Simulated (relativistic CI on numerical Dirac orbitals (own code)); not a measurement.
# Inner-shell lines of Gd⁴¹⁺

These numbers are calculated, not measured: Dirac-Coulomb-Breit CI, KLI orbitals optimised for each configuration, a model potential for QED, unscaled Slater integrals (own radial code, finite nucleus).

CI space (outside the closed core 1s2 2p6 3s2 3p6): 2s2 3d5, 2s 3d5 4p. Levels of other configurations are missing.

The table holds the strongest lines. The upper levels have an inner-shell vacancy. Auger decay, open to those above the ionisation limit, is not computed, and radiative decays to configurations outside the model are missing too. Absolute energies can be off by a few tenths of a per cent, so close lines can change order. LS names give the leading component, which can be well under half, for lower levels too. Brackets number the levels in order of energy.

```csv
λ (Å),Upper,Lower,A (s⁻¹),gA (s⁻¹)
1.42582,2s 3d5 4p 4H°_13/2 [48],2s2 3d5 2H_11/2 [4],4.95e+13,6.92e+14
1.42524,2s 3d5 4p 4K°_13/2 [88],2s2 3d5 2I_11/2 [13],4.25e+13,5.95e+14
1.42506,2s 3d5 4p 2K°_15/2 [93],2s2 3d5 2I_13/2 [15],5.17e+13,8.27e+14
1.42489,2s 3d5 4p 2H°_11/2 [160],2s2 3d5 2G_9/2 [25],4.70e+13,5.63e+14
1.4243,2s 3d5 4p 2K°_13/2 [208],2s2 3d5 2H_11/2 [28],4.69e+13,6.57e+14
1.42273,2s 3d5 4p 2H°_11/2 [124],2s2 3d5 2I_13/2 [15],3.97e+13,4.77e+14
1.41573,2s 3d5 4p 4G°_11/2 [148],2s2 3d5 2H_11/2 [4],5.31e+13,6.37e+14
1.41551,2s 3d5 4p 4H°_11/2 [243],2s2 3d5 2I_11/2 [13],4.15e+13,4.98e+14
1.41529,2s 3d5 4p 2I°_13/2 [258],2s2 3d5 2I_13/2 [15],5.67e+13,7.94e+14
1.4152,2s 3d5 4p 2H°_11/2 [260],2s2 3d5 2I_13/2 [15],6.30e+13,7.56e+14
1.41484,2s 3d5 4p 2H°_11/2 [381],2s2 3d5 2H_11/2 [28],4.78e+13,5.73e+14
1.41466,2s 3d5 4p 4H°_13/2 [384],2s2 3d5 2H_11/2 [28],3.99e+13,5.59e+14
1.4145,2s 3d5 4p 2G°_9/2 [388],2s2 3d5 2H_11/2 [28],6.47e+13,6.47e+14
1.41435,2s 3d5 4p 4H°_11/2 [186],2s2 3d5 4G_9/2 [6],4.75e+13,5.70e+14
1.41424,2s 3d5 4p 2H°_11/2 [361],2s2 3d5 2G_9/2 [25],4.10e+13,4.92e+14
1.41415,2s 3d5 4p 4H°_13/2 [175],2s2 3d5 2H_11/2 [4],4.89e+13,6.85e+14
1.41391,2s 3d5 4p 2K°_15/2 [292],2s2 3d5 2I_13/2 [15],5.89e+13,9.43e+14
1.41349,2s 3d5 4p 4H°_13/2 [285],2s2 3d5 2I_11/2 [13],4.65e+13,6.52e+14
1.4133,2s 3d5 4p 2H°_11/2 [421],2s2 3d5 2G_9/2 [32],3.98e+13,4.78e+14
1.41322,2s 3d5 4p 2I°_13/2 [408],2s2 3d5 2H_11/2 [28],3.97e+13,5.56e+14
```

The calculation behind this took 0.4 s of wall time on one thread (processor not recorded).
